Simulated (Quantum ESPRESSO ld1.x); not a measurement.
Fm4+, 96 electrons, occupied as [Rn] 5f10. All-electron calculation, Dirac Kohn-Sham, exchange-only LDA, spin-unpolarised, spherical densities, point nucleus; open shells fill j = l - 1/2 first. Program: ld1.x of Quantum ESPRESSO 7.5.

Radial electron density D(r) = 4 pi r^2 rho(r):

| r (bohr) | D(r) (e/bohr) |
|---|---|
| 0.001249 | 48.32 |
| 0.001443 | 56.56 |
| 0.00168 | 66.36 |
| 0.001955 | 77.24 |
| 0.002276 | 89.10 |
| 0.00265 | 101.7 |
| 0.003085 | 114.7 |
| 0.003592 | 127.5 |
| 0.004181 | 139.6 |
| 0.004868 | 150.0 |
| 0.005667 | 157.9 |
| 0.006597 | 162.7 |
| 0.00768 | 163.7 |
| 0.008869 | 161.2 |
| 0.01033 | 155.8 |
| 0.01202 | 149.0 |
| 0.01399 | 143.3 |
| 0.01629 | 141.3 |
| 0.01896 | 145.4 |
| 0.02208 | 156.1 |
| 0.0257 | 171.5 |
| 0.02992 | 187.0 |
| 0.03483 | 196.6 |
| 0.04055 | 195.6 |
| 0.04721 | 184.4 |
| 0.05496 | 169.5 |
| 0.06347 | 161.3 |
| 0.07389 | 165.9 |
| 0.08602 | 181.6 |
| 0.1001 | 194.7 |
| 0.1166 | 190.3 |
| 0.1357 | 166.2 |
| 0.158 | 138.3 |
| 0.1839 | 127.0 |
| 0.2141 | 135.8 |
| 0.2493 | 146.2 |
| 0.2902 | 136.9 |
| 0.3378 | 106.9 |
| 0.3933 | 74.55 |
| 0.4542 | 56.93 |
| 0.5288 | 52.07 |
| 0.6156 | 50.49 |
| 0.7166 | 44.61 |
| 0.8343 | 35.39 |
| 0.9713 | 26.72 |
| 1.131 | 20.11 |
| 1.316 | 14.80 |
| 1.532 | 10.05 |
| 1.784 | 5.963 |
| 2.077 | 2.979 |
| 2.418 | 1.214 |
| 2.792 | 0.4174 |
| 3.251 | 0.1040 |
| 3.784 | 0.01906 |
| 4.405 | 0.002453 |
| 5.129 | 0.0002113 |

D(r) has 4 maxima, at r = 0.00744, 0.0371, 0.105, 0.253 bohr, and minima at 0.0160, 0.0655, 0.184 bohr, inside which lie 2.13, 10.81, 30.33 electrons.

Timing: the run behind this took 0.92 s on one thread of Intel Xeon at 2.6 GHz. The host was shared with other jobs, which can slow a run.
